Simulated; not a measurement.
Conformers of `C[SiH](O)O[SiH3]`, each relaxed with PBE0-D4/def2-TZVP. CBS adds the triple-zeta coupled-cluster correction to the MP2 limit.

Not all of them had a frequency check.

Conformer A:

Z-matrix (Å, degrees):
```
C
Si 1 1.849
H 1 1.093 2 110.7
H 1 1.092 2 110.6 3 -119.7
H 1 1.092 2 110.8 3 120.1
O 2 1.644 1 106.3 3 58.6
O 2 1.637 1 111.1 3 -62.4
H 2 1.485 1 113.0 3 179.6
H 6 0.958 2 117.9 1 172.0
Si 7 1.634 2 144.7 1 61.2
H 10 1.486 7 110.2 2 81.9
H 10 1.488 7 110.7 2 -38.6
H 10 1.484 7 108.4 2 -158.5
```

Conformer B:

Cartesian coordinates in Å:
```
C -1.912 -0.149 0.982
Si -0.194 -0.643 0.496
O 0.856 -0.577 1.758
O 0.272 0.358 -0.713
Si 1.481 0.665 -1.771
H -1.941 0.890 1.322
H -2.287 -0.785 1.788
H -2.592 -0.239 0.131
H -0.108 -2.046 0.027
H 0.889 0.225 2.280
H 2.514 1.522 -1.132
H 0.909 1.380 -2.939
H 2.114 -0.600 -2.227
```

Problem. Which is lowest in electronic energy at CCSD(T)/CBS (frozen core, def2 sets), and by how much? (An estimate is asked.)

Solution. Computed: A; B lies 1.5 kJ/mol higher. Gaps under about 2 kJ/mol don't settle the order.

Problem. Give the energies relative to A (kJ/mol) with PBE-D4/def2-TZVPP, r2SCAN-D4/def2-TZVPP, r2SCAN/def2-TZVPP, PBE0/def2-TZVPP, HF/def2-TZVPP, SCS-MP2/def2-TZVPP, CCSD/def2-TZVPP. (An estimate is asked.)

Solution. The calculation gave: 
```csv
level,B
PBE-D4/def2-TZVPP,1.7
r2SCAN-D4/def2-TZVPP,1.8
r2SCAN/def2-TZVPP,1.6
PBE0/def2-TZVPP,1.2
HF/def2-TZVPP,1.1
SCS-MP2/def2-TZVPP,1.3
CCSD/def2-TZVPP,1.3
```

Wall-clock times of runs on species here (13 atoms): PBE-D4/def2-TZVPP single point (2 runs), 1.9 to 3.1 s each on 2 to 4 threads, plus one NVIDIA H100 GPU for one of the runs; PBE0-D4/def2-TZVP vibrational analysis, 3.4 min on 4 threads. They ran on AMD EPYC 7R13 or Arm Neoverse V1. The hosts and some GPUs were shared with other jobs. The program was a development build.
